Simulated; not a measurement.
Results of a calculation; reference values are marked as such.
Species: the radium ion Ra13+. Configuration: [Xe] 4f14 5d7. Code: a radial shooting solver on a logarithmic mesh with Libxc functionals. Model: Dirac Kohn-Sham, BLYP, spin-unpolarised, spherical densities, finite nucleus; open shells fill j = l - 1/2 first; Fermi nuclear charge, rms radius 5.7211 fm.

Radial electron density D(r) = 4 pi r^2 rho(r):

r (bohr),D(r) (e/bohr)
0.0005693,8.164
0.0007593,12.35
0.001005,18.25
0.00134,26.82
0.001787,38.60
0.002365,53.60
0.003154,72.56
0.004207,93.81
0.005566,113.7
0.007423,128.7
0.009901,133.3
0.0131,127.3
0.01747,118.3
0.02312,121.5
0.03083,143.9
0.04113,166.6
0.05441,160.3
0.07258,136.9
0.0968,144.6
0.1281,161.2
0.1708,125.5
0.2278,96.30
0.3015,112.5
0.4021,89.12
0.5363,44.95
0.7096,31.55
0.9464,20.12
1.262,6.110
1.67,0.7774
2.228,0.02963
2.971,0.0002186

D(r) has 4 maxima, at r = 0.00959, 0.0449, 0.125, 0.314 bohr, and minima at 0.0192, 0.0793, 0.224 bohr, inside which lie 2.05, 10.94, 30.16 electrons.

The run behind this took 0.13 s (wall time) on one thread (processor not recorded).
